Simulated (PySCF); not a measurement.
Isomers of C6H10F3P.

All values: PBE0/pcSseg-1 (PySCF) at GFN2-xTB geometries, gas phase, one conformer each.

(1) Rank by the lowest IAO charge on any atom, lowest value first.
A. `[CH3:1][CH2:2][C@@H:3]([CH3:4])/[P:5]=[CH:6]\[C:7]([F:8])([F:9])[F:10]` with C1–C2–C3–C4 69°, C2–C3–P5–C6 97°
B. `[CH3:1][P:2]([CH2:3][C:4]([F:5])([F:6])[F:7])[CH:8]1[CH2:9][CH2:10]1` with C1–P2–C3–C4 88°, C1–P2–C8–C9 -167°
C. `CC(C)(C)/C=P\C(F)(F)F`
D. `[CH3:1][CH2:2][P:3]1[CH2:4][CH:5]([C:6]([F:7])([F:8])[F:9])[CH2:10]1` with C1–C2–P3–C4 -86°

(2) Rank by HOMO energy, lowest first.
A. `[F:1][C:2]([F:3])([F:4])[CH2:5][CH2:6][P:7]1[CH2:8][CH2:9][CH2:10]1` with C2–C5–C6–P7 180°, C5–C6–P7–C8 -166°, C6–P7–C8–C9 86°, P7–C8–C9–C10 13°, C8–C9–C10–P7 -13°, C6–P7–C10–C9 -84°
B. `[CH3:1][CH2:2][C@@H:3]([CH3:4])/[P:5]=[CH:6]\[C:7]([F:8])([F:9])[F:10]` with C1–C2–C3–C4 69°, C2–C3–P5–C6 97°
C. `[CH3:1][P:2]([CH:3]1[CH2:4][CH2:5][CH2:6]1)[C:7]([F:8])([F:9])[F:10]` with C1–P2–C3–C4 84°, P2–C3–C4–C5 129°, C3–C4–C5–C6 -11°, C4–C5–C6–C3 11°, P2–C3–C6–C5 -129°
D. `[CH3:1][CH2:2][P:3]1[CH2:4][CH:5]([C:6]([F:7])([F:8])[F:9])[CH2:10]1` with C1–C2–P3–C4 -86°
E. `[CH3:1][CH2:2][CH:3]1[CH2:4][P:5]([C:6]([F:7])([F:8])[F:9])[CH2:10]1` with C1–C2–C3–C4 179°, C2–C3–C4–P5 130°, C3–C4–P5–C6 88°, C4–P5–C10–C3 8°, C2–C3–C10–P5 -130°
F. `[CH3:1][P:2]([CH2:3][C:4]([F:5])([F:6])[F:7])[CH:8]1[CH2:9][CH2:10]1` with C1–P2–C3–C4 88°, C1–P2–C8–C9 -167°

(3) Rank by the highest Hirshfeld charge on any atom, lowest value first.
A. `[CH3:1][CH2:2][CH:3]1[CH2:4][P:5]([C:6]([F:7])([F:8])[F:9])[CH2:10]1` with C1–C2–C3–C4 179°, C2–C3–C4–P5 130°, C3–C4–P5–C6 88°, C4–P5–C10–C3 8°, C2–C3–C10–P5 -130°
B. `[CH3:1][CH2:2][P:3]([CH2:4][CH3:5])[C:6]([F:7])=[C:8]([F:9])[F:10]` with C1–C2–P3–C4 -173°, C2–P3–C4–C5 173°, C2–P3–C6–F7 -49°
C. `[F:1][C:2]([F:3])([F:4])[CH2:5][CH2:6][PH:7][CH:8]1[CH2:9][CH2:10]1` with C2–C5–C6–P7 -50°, C5–C6–P7–C8 -69°, C6–P7–C8–C9 -64°

## Answers

(1) B (-0.612 e), A (-0.488 e), D (-0.443 e), C (-0.418 e).

(2) B (-7.89 eV), C (-7.45 eV), E (-7.27 eV), F (-7.11 eV), D (-6.89 eV), A (-6.76 eV).

(3) B (+0.156 e), A (+0.207 e), C (+0.259 e).

All values together:

```json
{"SMILES": "CP(C1CCC1)C(F)(F)F", "μ (D)": "2.65", "HOMO (eV)": "-7.45", "LUMO (eV)": "0.41", "lowest IAO charge (e)": "-0.616 (C)", "highest IAO charge (e)": "+0.623 (C)", "lowest Hirshfeld charge (e)": "-0.169 (C)", "highest Hirshfeld charge (e)": "+0.209 (C)"}
{"SMILES": "C=CP(CCC)C(F)(F)F", "μ (D)": "2.83", "HOMO (eV)": "-7.60", "LUMO (eV)": "-0.76", "lowest IAO charge (e)": "-0.436 (C)", "highest IAO charge (e)": "+0.625 (C)", "lowest Hirshfeld charge (e)": "-0.116 (C)", "highest Hirshfeld charge (e)": "+0.206 (C)"}
{"SMILES": "FC(F)(F)CCP1CCC1", "μ (D)": "2.40", "HOMO (eV)": "-6.76", "LUMO (eV)": "0.35", "lowest IAO charge (e)": "-0.438 (C)", "highest IAO charge (e)": "+0.810 (C)", "lowest Hirshfeld charge (e)": "-0.120 (C)", "highest Hirshfeld charge (e)": "+0.261 (C)"}
{"SMILES": "FC(F)(F)CCPC1CC1", "μ (D)": "3.29", "HOMO (eV)": "-6.80", "LUMO (eV)": "0.78", "lowest IAO charge (e)": "-0.434 (C)", "highest IAO charge (e)": "+0.804 (C)", "lowest Hirshfeld charge (e)": "-0.118 (C)", "highest Hirshfeld charge (e)": "+0.259 (C)"}
{"SMILES": "FC(F)(F)P1CCCCC1", "μ (D)": "3.00", "HOMO (eV)": "-7.43", "LUMO (eV)": "0.35", "lowest IAO charge (e)": "-0.443 (C)", "highest IAO charge (e)": "+0.625 (C)", "lowest Hirshfeld charge (e)": "-0.118 (C)", "highest Hirshfeld charge (e)": "+0.208 (C)"}
{"SMILES": "CP(CC(F)(F)F)C1CC1", "μ (D)": "3.32", "HOMO (eV)": "-7.11", "LUMO (eV)": "0.85", "lowest IAO charge (e)": "-0.612 (C)", "highest IAO charge (e)": "+0.809 (C)", "lowest Hirshfeld charge (e)": "-0.170 (C)", "highest Hirshfeld charge (e)": "+0.253 (C)"}
{"SMILES": "CCP(CC)C(F)=C(F)F", "μ (D)": "1.83", "HOMO (eV)": "-7.25", "LUMO (eV)": "0.00", "lowest IAO charge (e)": "-0.430 (C)", "highest IAO charge (e)": "+0.517 (C)", "lowest Hirshfeld charge (e)": "-0.123 (C)", "highest Hirshfeld charge (e)": "+0.156 (P)"}
{"SMILES": "CC(C)(C)/C=P\\C(F)(F)F", "μ (D)": "2.95", "HOMO (eV)": "-7.81", "LUMO (eV)": "-2.10", "lowest IAO charge (e)": "-0.418 (C)", "highest IAO charge (e)": "+0.619 (C)", "lowest Hirshfeld charge (e)": "-0.129 (C)", "highest Hirshfeld charge (e)": "+0.207 (C)"}
{"SMILES": "CCP1CC(C(F)(F)F)C1", "μ (D)": "1.26", "HOMO (eV)": "-6.89", "LUMO (eV)": "0.26", "lowest IAO charge (e)": "-0.443 (C)", "highest IAO charge (e)": "+0.804 (C)", "lowest Hirshfeld charge (e)": "-0.123 (C)", "highest Hirshfeld charge (e)": "+0.259 (C)"}
{"SMILES": "CCC1CP(C(F)(F)F)C1", "μ (D)": "2.87", "HOMO (eV)": "-7.27", "LUMO (eV)": "0.14", "lowest IAO charge (e)": "-0.444 (C)", "highest IAO charge (e)": "+0.623 (C)", "lowest Hirshfeld charge (e)": "-0.118 (C)", "highest Hirshfeld charge (e)": "+0.207 (C)"}
{"SMILES": "CC(C)=PCCC(F)(F)F", "μ (D)": "2.88", "HOMO (eV)": "-6.86", "LUMO (eV)": "-1.40", "lowest IAO charge (e)": "-0.440 (C)", "highest IAO charge (e)": "+0.809 (C)", "lowest Hirshfeld charge (e)": "-0.124 (C)", "highest Hirshfeld charge (e)": "+0.261 (C)"}
{"SMILES": "CC[C@@H](C)/P=C\\C(F)(F)F", "μ (D)": "2.00", "HOMO (eV)": "-7.89", "LUMO (eV)": "-2.37", "lowest IAO charge (e)": "-0.488 (C)", "highest IAO charge (e)": "+0.795 (C)", "lowest Hirshfeld charge (e)": "-0.152 (C)", "highest Hirshfeld charge (e)": "+0.255 (C)"}
```

Conformers: `[CH3:1][P:2]([CH:3]1[CH2:4][CH2:5][CH2:6]1)[C:7]([F:8])([F:9])[F:10]` with C1–P2–C3–C4 84°, P2–C3–C4–C5 129°, C3–C4–C5–C6 -11°, C4–C5–C6–C3 11°, P2–C3–C6–C5 -129°; `[CH2:1]=[CH:2][P:3]([CH2:4][CH2:5][CH3:6])[C:7]([F:8])([F:9])[F:10]` with C1–C2–P3–C4 -138°, C2–P3–C4–C5 78°, P3–C4–C5–C6 179°; `[F:1][C:2]([F:3])([F:4])[CH2:5][CH2:6][P:7]1[CH2:8][CH2:9][CH2:10]1` with C2–C5–C6–P7 180°, C5–C6–P7–C8 -166°, C6–P7–C8–C9 86°, P7–C8–C9–C10 13°, C8–C9–C10–P7 -13°, C6–P7–C10–C9 -84°; `[F:1][C:2]([F:3])([F:4])[CH2:5][CH2:6][PH:7][CH:8]1[CH2:9][CH2:10]1` with C2–C5–C6–P7 -50°, C5–C6–P7–C8 -69°, C6–P7–C8–C9 -64°; `[F:1][C:2]([F:3])([F:4])[P:5]1[CH2:6][CH2:7][CH2:8][CH2:9][CH2:10]1` with C2–P5–C6–C7 158°, P5–C6–C7–C8 -66°, C6–C7–C8–C9 63°, C7–C8–C9–C10 -63°; `[CH3:1][P:2]([CH2:3][C:4]([F:5])([F:6])[F:7])[CH:8]1[CH2:9][CH2:10]1` with C1–P2–C3–C4 88°, C1–P2–C8–C9 -167°; `[CH3:1][CH2:2][P:3]([CH2:4][CH3:5])[C:6]([F:7])=[C:8]([F:9])[F:10]` with C1–C2–P3–C4 -173°, C2–P3–C4–C5 173°, C2–P3–C6–F7 -49°; `[CH3:1][CH2:2][P:3]1[CH2:4][CH:5]([C:6]([F:7])([F:8])[F:9])[CH2:10]1` with C1–C2–P3–C4 -86°; `[CH3:1][CH2:2][CH:3]1[CH2:4][P:5]([C:6]([F:7])([F:8])[F:9])[CH2:10]1` with C1–C2–C3–C4 179°, C2–C3–C4–P5 130°, C3–C4–P5–C6 88°, C4–P5–C10–C3 8°, C2–C3–C10–P5 -130°; `[CH3:1][C:2]([CH3:3])=[P:4][CH2:5][CH2:6][C:7]([F:8])([F:9])[F:10]` with C2–P4–C5–C6 176°, P4–C5–C6–C7 179°; `[CH3:1][CH2:2][C@@H:3]([CH3:4])/[P:5]=[CH:6]\[C:7]([F:8])([F:9])[F:10]` with C1–C2–C3–C4 69°, C2–C3–P5–C6 97°.

Time and hardware: 12 timed runs behind this (PBE0/pcSseg-1 NMR shielding; inputs of 20 atoms) took 36 s to 3.2 min of wall time each (median 48 s), on one thread of various Arm Neoverse and Intel Xeon processors (where recorded). Some hosts were shared with other jobs.
